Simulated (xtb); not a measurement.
Relaxation of C3H6Ge2 (drawn as [CH2]=[GeH][GeH]1[CH]=[CH]1). Method: GFN2-xTB in xtb 6.7.1.

```bash
xtb start.xyz --gfn 2 --chrg 0 --uhf 0 --ohess vtight --cycles 600 --iterations 500
```

```xyz
11

C      0.221403     1.955351    -1.912230
C      0.682610    -0.814396     2.016728
C     -0.039381    -1.886571     1.680462
Ge    -0.641382    -0.368941     0.685395
Ge     0.083223     0.078575    -1.462352
H     -0.050801     2.600514    -1.124700
H      0.555487     2.143348    -2.893651
H      1.489329    -0.409075     2.627312
H     -0.193771    -2.954391     1.857098
H     -1.851282     0.432756     1.240050
H     -0.255535    -0.777079    -2.714153
```

Output:

```
   -------------------------------------------------
          |                Calculation Setup                |
           -------------------------------------------------

          program call               : xtb start.xyz --gfn 2 --chrg 0 --uhf 0 --ohess vtight --cycles 600 --iterations 500
          coordinate file            : start.xyz


           -------------------------------------------------
          |                 G F N 2 - x T B                 |
           -------------------------------------------------

        Reference                      10.1021/acs.jctc.8b01176
      * Hamiltonian:
        H0-scaling (s, p, d)           1.850000    2.230000    2.230000
        zeta-weighting                 0.500000
      * Dispersion:
        s8                             2.700000
        a1                             0.520000
        a2                             5.000000
        s9                             5.000000
      * Repulsion:
        kExp                           1.500000    1.000000
        rExp                           1.000000
      * Coulomb:
        alpha                          2.000000
        third order                    shell-resolved
        anisotropic                    true
        a3                             3.000000
        a5                             4.000000
        cn-shift                       1.200000
        cn-exp                         4.000000
        max-rad                        5.000000


          ...................................................
          :                      SETUP                      :
          :.................................................:
          :  # basis functions                  38          :
          :  # atomic orbitals                  36          :
          :  # shells                           18          :
          :  # electrons                        26          :
          :  max. iterations                   500          :
          :  Hamiltonian                  GFN2-xTB          :
          :  restarted?                      false          :
          :  GBSA solvation                  false          :
          :  PC potential                    false          :
          :  electronic temp.          300.0000000     K    :
          :  accuracy                    1.0000000          :
          :  -> integral cutoff          0.2500000E+02      :
          :  -> integral neglect         0.1000000E-07      :
          :  -> SCF convergence          0.1000000E-05 Eh   :
          :  -> wf. convergence          0.1000000E-03 e    :
          :  Broyden damping             0.4000000          :
          :  net charge                          0          :
          :  unpaired electrons                  0          :
          ...................................................

 iter      E             dE          RMSdq      gap      omega  full diag
   1    -12.7096345 -0.127096E+02  0.943E+00    1.76       0.0  T
   2    -11.9120126  0.797622E+00  0.136E+01    2.44       1.0  T
   3    -13.2598636 -0.134785E+01  0.693E+00    1.97       1.0  T
   4    -13.2589735  0.890053E-03  0.696E+00    1.98       1.0  T
   5    -13.2048320  0.541416E-01  0.447E+00    1.94       1.0  T
   6    -13.2663507 -0.615188E-01  0.268E+00    1.74       1.0  T
   7    -13.2800803 -0.137296E-01  0.147E+00    1.81       1.0  T
   8    -13.2828408 -0.276054E-02  0.107E+00    1.79       1.0  T
   9    -13.2863816 -0.354081E-02  0.177E-01    1.74       1.0  T
  10    -13.2865038 -0.122171E-03  0.502E-02    1.73       1.0  T
  11    -13.2865035  0.274460E-06  0.383E-02    1.73       1.0  T
  12    -13.2865057 -0.218521E-05  0.120E-02    1.73       2.5  T
  13    -13.2865058 -0.433155E-07  0.823E-03    1.73       3.7  T
  14    -13.2865060 -0.211511E-06  0.226E-03    1.73      13.4  T
  15    -13.2865060 -0.133641E-07  0.902E-04    1.73      33.4  T
  16    -13.2865060 -0.287402E-08  0.704E-05    1.73     428.3  T

   *** convergence criteria satisfied after 16 iterations ***

         #    Occupation            Energy/Eh            Energy/eV
      -------------------------------------------------------------
         1        2.0000           -0.6364757             -17.3194
       ...           ...                  ...                  ...
         7        2.0000           -0.4658096             -12.6753
         8        2.0000           -0.4406605             -11.9910
         9        2.0000           -0.4248323             -11.5603
        10        2.0000           -0.4152523             -11.2996
        11        2.0000           -0.3878994             -10.5553
        12        2.0000           -0.3534983              -9.6192
        13        2.0000           -0.3373438              -9.1796 (HOMO)
        14                         -0.2736512              -7.4464 (LUMO)
        15                         -0.2220340              -6.0419
        16                         -0.1925291              -5.2390
[...]

Topologies differ in total number of bonds
Writing topology from bond orders to xtbtopo.mol

molecular dipole:
                 x           y           z       tot (Debye)
 q only:       -0.096      -1.089       1.087
   full:       -0.232      -1.221       1.171       4.341
molecular quadrupole (traceless):
                xx          xy          yy          xz          yz          zz
 q only:        2.237       2.855       1.276       1.562      -2.274      -3.512
  q+dip:        1.386       6.497       4.869       1.389      -2.550      -6.254
   full:        3.118       3.211       2.018       2.616      -2.225      -5.136

           -------------------------------------------------
          |                Geometry Summary                 |
           -------------------------------------------------

      molecular mass/u    :      187.3349525
   center of mass at/Å    :       -0.4616382      -0.3136578      -0.2711801
  moments of inertia/u·Å² :        0.1498496E+03   0.4464930E+03   0.5359643E+03
Molecule has no symmetry elements
It seems to be the C1 point group
rotational constants/cm⁻¹ :        0.1124970E+00   0.3775565E-01   0.3145290E-01

 * 7 selected distances

     #   Z          #   Z                                           value/Å
     2   6 C        3   6 C                                       1.2030249
     1   6 C        5  32 Ge                                      1.8257619
     4  32 Ge       5  32 Ge                                      2.4572155 (max)
     1   6 C        6   1 H                                       1.0808653
     1   6 C        7   1 H                                       1.0787135
     3   6 C        9   1 H                                       1.0537704 (min)
     5  32 Ge      11   1 H                                       1.5599267

 * 5 distinct bonds (by element types)

   Z      Z             #   av. dist./Å        max./Å        min./Å
   1 H    6 C           3     1.0711164     1.0808653     1.0537704
   6 C    6 C           1     1.2030249     1.2030249     1.2030249
   1 H   32 Ge          1     1.5599267     1.5599267     1.5599267
   6 C   32 Ge          1     1.8257619     1.8257619     1.8257619
  32 Ge  32 Ge          1     2.4572155     2.4572155     2.4572155

           -------------------------------------------------
          |               Frequency Printout                |
           -------------------------------------------------
 projected vibrational frequencies (cm⁻¹)
eigval :       -0.00    -0.00    -0.00     0.00     0.00     0.00
eigval :        2.06    45.82    67.90    77.34   100.80   157.89
eigval :      188.29   224.41   448.93   498.69   505.36   542.69
eigval :      578.31   624.32   695.46   790.48   793.85   817.50
eigval :      819.40  1392.95  1475.52  1619.43  2081.00  3035.09
eigval :     3066.99  3298.57  3370.76
 reduced masses (amu)
   1: 38.01   2: 47.29   3: 51.69   4: 54.40   5: 41.04   6: 51.36   7: 19.33   8: 10.95
   9: 26.49  10: 28.88  11: 31.02  12: 12.35  13:  7.11  14: 68.33  15:  2.00  16:  5.28
  17:  3.73  18:  1.97  19:  2.61  20:  2.63  21:  3.59  22:  7.08  23:  7.31  24:  5.53
  25:  7.26  26:  2.36  27:  1.99  28:  1.95  29:  9.99  30:  1.54  31:  2.05  32:  1.86
  33:  3.02
 IR intensities (km·mol⁻¹)
   1:  1.36   2:  0.18   3:  0.83   4:  0.08   5:  0.33   6:  0.54   7:  0.37   8:  0.17
   9:  0.79  10:  0.39  11: 16.82  12:  1.25  13:  9.83  14:  7.35  15: 53.74  16:  0.55
  17:  0.59  18:116.86  19: 38.07  20: 22.31  21: 60.86  22: 41.98  23:142.18  24:  4.75
  25:101.82  26:  1.68  27:882.53  28:******  29:  3.63  30: 55.10  31: 52.47  32: 21.26
  33: 15.55
 Raman intensities (Ä⁴*amu⁻¹)
   1:  0.00   2:  0.00   3:  0.00   4:  0.00   5:  0.00   6:  0.00   7:  0.00   8:  0.00
   9:  0.00  10:  0.00  11:  0.00  12:  0.00  13:  0.00  14:  0.00  15:  0.00  16:  0.00
  17:  0.00  18:  0.00  19:  0.00  20:  0.00  21:  0.00  22:  0.00  23:  0.00  24:  0.00
  25:  0.00  26:  0.00  27:  0.00  28:  0.00  29:  0.00  30:  0.00  31:  0.00  32:  0.00
  33:  0.00
 output can be read by thermo (or use thermo option).
 writing <g98.out> molden fake output.
 recommended (thermochemical) frequency scaling factor: 1.0
           -------------------------------------------------
          |             Thermodynamic Functions             |
           -------------------------------------------------

c1  symmetry found (for desy threshold:  0.10E+00) used in thermo

          ...................................................
          :                      SETUP                      :
          :.................................................:
          :  # frequencies                          27      :
          :  # imaginary freq.                       0      :
          :  linear?                             false      :
          :  only rotor calc.                    false      :
          :  symmetry                               c1      :
          :  rotational number                       1      :
          :  scaling factor                  1.0000000      :
          :  rotor cutoff                   50.0000000 cm⁻¹ :
          :  imag. cutoff                  -20.0000000 cm⁻¹ :
          :.................................................:

    mode    ω/cm⁻¹     T·S(HO)/kcal·mol⁻¹    T·S(FR)/kcal·mol⁻¹   T·S(vib)
   ------------------------------------------------------------------------
       1      2.06    -3.32564 (  0.00%)    -1.99557 (100.00%)    -1.99557
       2     45.82    -1.48777 ( 41.36%)    -1.08211 ( 58.64%)    -1.24990
       3     67.90    -1.25617 ( 77.28%)    -0.96569 ( 22.72%)    -1.19018
       4     77.34    -1.17985 ( 85.13%)    -0.92716 ( 14.87%)    -1.14228
       5    100.80    -1.02526 ( 94.29%)    -0.84871 (  5.71%)    -1.01518
       6    157.89    -0.76772 ( 99.00%)    -0.71583 (  1.00%)    -0.76721
       7    188.29    -0.66923 ( 99.51%)    -0.66368 (  0.49%)    -0.66920
       8    224.41    -0.57340 ( 99.75%)    -0.61170 (  0.25%)    -0.57350
   ------------------------------------------------------------------------

   temp. (K)  partition function   enthalpy   heat capacity  entropy
                                   cal/mol     cal/K/mol   cal/K/mol   J/K/mol
 298.15  VIB  0.134E+06             4699.040     24.120     33.583
         ROT  0.457E+06              888.752      2.981     28.882
         INT  0.614E+11             5587.792     27.101     62.465
         TR   0.248E+28             1481.254      4.968     41.570
         TOT                        7069.0463    32.0687   104.0352   435.2834

       T/K    H(0)-H(T)+PV         H(T)/Eh          T*S/Eh         G(T)/Eh
   ------------------------------------------------------------------------
    298.15    0.112652E-01    0.735043E-01    0.494305E-01    0.240738E-01
   ------------------------------------------------------------------------

         :::::::::::::::::::::::::::::::::::::::::::::::::::::
         ::                  THERMODYNAMIC                  ::
         :::::::::::::::::::::::::::::::::::::::::::::::::::::
         :: total free energy         -13.150040796234 Eh   ::
         ::.................................................::
         :: total energy              -13.174114589871 Eh   ::
         :: zero point energy           0.062239045384 Eh   ::
         :: G(RRHO) w/o ZPVE           -0.038165251747 Eh   ::
         :: G(RRHO) contrib.            0.024073793636 Eh   ::
         :::::::::::::::::::::::::::::::::::::::::::::::::::::

optimized geometry written to: xtbopt.xyz


           -------------------------------------------------
          | TOTAL ENERGY              -13.174114589871 Eh   |
          | TOTAL ENTHALPY            -13.100610302158 Eh   |
          | TOTAL FREE ENERGY         -13.150040796234 Eh   |
          | GRADIENT NORM               0.000399796610 Eh/α |
          | HOMO-LUMO GAP               1.730589027519 eV   |
           -------------------------------------------------
```

The drawn three-membered ring does not survive at this level: both of its Ge–C bonds break, and the run ends as acetylene (C–C 1.20 Å) loosely bound to a CH4Ge2 fragment, 34 kcal/mol below the start. The final energies and frequencies belong to this complex. xtb reports convergence, with a final gradient norm of 0.00040 Eh/bohr; the lowest mode is only 2 cm⁻¹, so the surface is very flat there.
